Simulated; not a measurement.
Consider the redistribution: `[BH2][GaH][F]` + `C[Se][AlH][OH]` → `C[Se][GaH][F]` + `[BH2][AlH][OH]`.

Calculated with an electronic-structure code (gas phase, PBE0-D4/def2-TZVP geometries, no zero-point term in ΔE). CBS: MP2 limit from def2 TZ/QZ plus the TZ coupled-cluster correction, frozen cores. Functionals use def2-TZVPP. B3LYP here is the variant with VWN-RPA as its local correlation; programs differ in this. For Ga, Se outer-core shells are correlated without core-valence functions, which leaves a few kJ/mol of doubt a bond. Scalar relativity is left out up to krypton. One conformer a species, not always the lowest.

```tsv
level	ΔE (kJ/mol)	difference from CCSD(T)/CBS
r2SCAN-D4	28.9	-0.7
PBE0-D4	27.0	-2.6
ωB97X-V	27.4	-2.2
PBE0	27.4	-2.2
B3LYP	27.1	-2.5
SCS-MP2/def2-TZVPP	28.5	-1.1
CCSD/def2-TZVPP	26.8	-2.8
CCSD(T)/def2-TZVPP	26.5	-3.1
HF/def2-QZVPP	26.0	-3.6
SCS-MP2/def2-QZVPP	30.4	0.8
CCSD(T)/CBS	29.6	0
```

Largest T1 diagnostic among the species: 0.014.

CCSD(T)/CBS has its own doubt, a few kJ/mol and more with outer-core shells, so smaller differences from it don't rank the levels.

Wall times of runs on species here (6 to 9 atoms): PBE0-D4/def2-TZVPP single point (4 runs), 1.5 to 3.6 s each; CCSD(T)/def2-TZVPP single point (4 runs), 18 s to 2.9 min each. They ran on 2 to 4 threads of Arm Neoverse V1 or Arm Neoverse V2 (where recorded). Some hosts were shared with other jobs. The program was a development build.
